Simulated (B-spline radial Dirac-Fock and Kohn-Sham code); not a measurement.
# X-ray scattering factor of Am⁴⁵⁺

System: americium as Am⁴⁵⁺ in the configuration 1s2 2s2 2p6 3s2 3p6 3d10 4s2 4p6 4d10 4f4.

Input of the calculation (task.json; shells as n, l, electrons):

```json
{"items": [{
  "Z": 95,
  "q": 45,
  "cfg": [[1, 0, 2], [2, 0, 2], [2, 1, 6], [3, 0, 2], [3, 1, 6], [3, 2, 10], [4, 0, 2], [4, 1, 6], [4, 2, 10], [4, 3, 4]],
  "A": 243,
  "rrms": 5.9048,
  "do": ["scatter"],
  "s": [0.0, 0.08, 0.09, 0.11, 0.14, 0.17, 0.21, 0.25, 0.31, 0.38, 0.46, 0.57, 0.69, 0.85, 1.04, 1.27, 1.55, 1.9, 2.33, 2.85, 3.48, 4.26, 5.21],
  "pz": [0, 0.1, 0.14, 0.19, 0.26, 0.36, 0.5, 0.69, 0.95, 1.3, 1.8, 2.5, 3.4, 4.7, 6.5, 8.9, 12.0, 17.0, 23.0, 32.0, 45.0],
  "hv_scatter": [1000, 2000, 8047.8, 17479.3, 50000, 100000, 200000, 1000000]
}]}
```

Launch: `python xray_run.py task.json out`

Model: relativistic Hartree-Fock (Dirac-Fock) wave functions, averaged over the configuration. Program: a radial finite-basis atomic code. f₀ is the Fourier transform of the spherical electron density, S the Waller-Hartree incoherent function, and s = sin θ/λ.

```csv
s (Å⁻¹),f₀,S
0,50.000,0.000
0.08,49.871,0.099
0.09,49.837,0.125
0.11,49.756,0.186
0.14,49.606,0.300
0.17,49.420,0.441
0.21,49.120,0.669
0.25,48.759,0.940
0.31,48.112,1.424
0.38,47.203,2.095
0.46,45.983,2.982
0.57,44.035,4.370
0.69,41.633,6.033
0.85,38.157,8.365
1.04,33.918,11.127
1.27,29.069,14.281
1.55,24.089,17.755
1.9,19.582,21.592
2.33,16.168,25.649
2.85,13.655,29.615
3.48,11.254,33.207
4.26,8.630,36.421
5.21,6.412,39.283
```

f₀ starts at the number of electrons, 50, and has fallen to half at s ≈ 1.50 Å⁻¹. The sum of ⟨r²⟩ over the electrons is 2.745 bohr².
